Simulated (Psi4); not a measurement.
Input for Psi4:
```
memory 2 GB

molecule {
-1 1
  C    -0.00000000   -0.00000000   -0.47996454
  C     0.00000000    0.00000000    0.74605881
  H    -0.00000000   -0.00000000   -1.59656562
}

set basis 6-31g

energy('cam-b3lyp')
print_variables()
```

**Question.** What does this run give for the nuclear repulsion energy, total energy, number of basis functions?

**Answer.** 
```json
{
 "nuclear_repulsion_energy": "19.7372 Eh",
 "total_energy": "-76.6117 Eh",
 "number_of_basis_functions": "20"
}
```

6-31G has no diffuse functions, which anions such as this one need for a good total energy.
